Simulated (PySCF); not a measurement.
How methods differ on the ionisation energy of Po²⁺

Po²⁺ [Xe] 4f14 5d10 6s2 6p2 (3P) → Po³⁺ [Xe] 4f14 5d10 6s2 6p1 (2P), as a difference of total energies. Computed with PySCF 2.14 in aug-cc-pVDZ-PP with ECP60MDF, with a scalar-relativistic core potential. Correlated levels: valence: 5s2 5p6 5d10 frozen. The calculations carry no spin-orbit coupling.

```json
{"method": "UHF", "ionisation energy (eV)": "25.567"}
{"method": "MP2 (valence)", "ionisation energy (eV)": "25.745"}
{"method": "SCS-MP2 (valence)", "ionisation energy (eV)": "25.700"}
{"method": "CCSD (valence)", "ionisation energy (eV)": "25.775"}
{"method": "CCSD(T) (valence)", "ionisation energy (eV)": "25.778"}
{"method": "CCSDT (valence)", "ionisation energy (eV)": "25.779"}
{"method": "FCI (valence)", "ionisation energy (eV)": "25.780"}
```

**Question.** How much does correlation contribute at CCSD(T) (valence)?

**Answer.** 25.778 − (25.567) = 0.211 eV, measured against UHF.

Spin-orbit coupling is strong in these open shells (close to jj coupling). The scalar numbers leave it out and a first-order estimate fails, so it can dominate the gap to the real levels.

Errors of the correlated levels include the incompleteness of this basis and the frozen core.

For comparison: 27.3 ± 0.7 eV (semi-empirical (NIST evaluation); NIST Atomic Spectra Database, ionization energies).
